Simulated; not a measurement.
Someone meant to run PBE0/cc-pVDZ on HO3S (SMILES O=S(=O)=[OH+]), charge +1, singlet, geometry from GFN2-xTB.

Here is a job for the program.
Input:
```yaml
crystal:
  periodic: [false, false, false]
  atoms:
    - {symbol: O, position_ang: [-0.61319824, 1.18992875, -0.52105989]}
    - {symbol: S, position_ang: [-0.12090200, -0.00478382, -0.00062349]}
    - {symbol: O, position_ang: [-0.79725414, -1.12276981, 0.46133612]}
    - {symbol: O, position_ang: [1.39317081, -0.12325721, 0.08327097]}
    - {symbol: H, position_ang: [2.07268455, 0.52532719, -0.17840183]}
basis:
  gaussian:
  orbitals: cc-pVDZ
hamiltonian:
  xc: pbe0
total_charge: 1
```

What the program printed (banner, timings and long lists left out):

```
Error: YAML parse error: error: line 10 column 11: `gaussian:` is empty; name the basis at `orbitals`, or remove the key
  --> <input>:10:11
   |
 8 |     - {symbol: H, position_ang: [2.07268455, 0.52532719, -0.17840183]}
 9 | basis:
10 |   gaussian:
   |           ^ `gaussian:` is empty; name the basis at `orbitals`, or remove the key
11 |   orbitals: cc-pVDZ
12 | hamiltonian:
   |
```

Find the mistake and give the fix.

The block under gaussian lost its indent. The program stops before any SCF cycle: `Error: YAML parse error: error: line 10 column 11: 'gaussian:' is empty; name the basis at 'orbitals', or remove the key`. Mend: indent orbitals under gaussian.
Input:
```diff
   gaussian:
-  orbitals: cc-pVDZ
+    orbitals: cc-pVDZ
 hamiltonian:
```
The mended run converges to -623.63373 Eh.
